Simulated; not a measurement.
Reactions of `B[SiH]1CC1F`.

Gas-phase electronic energies from the program, PBE0-D4/def2-TZVP geometries. CBS: MP2 limit from def2 TZ/QZ plus the TZ coupled-cluster correction, frozen cores. This one scheme is used for every species, atoms too. No spin–orbit coupling; open shells (•) take unrestricted orbitals. Spin–orbit coupling would lower the free atoms: a little for B, C, F, Si. For Br outer-core shells are correlated without core-valence functions, so the limit isn't a true one: a few kJ/mol of doubt a bond, and 10 to 20 or more in all where bonds break to atoms. Scalar relativity is left out up to krypton. Each species was taken in one conformer, which may not be the lowest.

(1) Order these by ΔE at CCSD(T)/CBS, lowest first. (Best estimate.)
A. `B[Si@@H]1C[C@H]1F` → B• + 2 C• + F• + 6 H• + Si•
B. `B[Si@@H]1C[C@H]1F` + HBr → `F[C@H]1C[Si@@H]1Br` + BH₃
C. `B[Si@@H]1C[C@H]1F` + `OCS` → `BSCO` + `FC1C[SiH2]1`
D. `B[Si@@H]1C[C@H]1F` + H₂ → `FC1C[SiH2]1` + BH₃

Largest T1 diagnostic: 0.017, for `B[Si@@H]1C[C@H]1F`.

## Answers

(1) C (-1.16 eV), B (-0.88 eV), D (-0.12 eV), A (+40.56 eV).

Wall-clock times of runs on species here: PBE0-D4/def2-TZVP vibrational analysis (6 runs), 0.15 s to 2 min each. They ran on 2 threads of various AMD EPYC, Arm Neoverse and Intel Xeon processors (where recorded). Some shared hosts; development build.
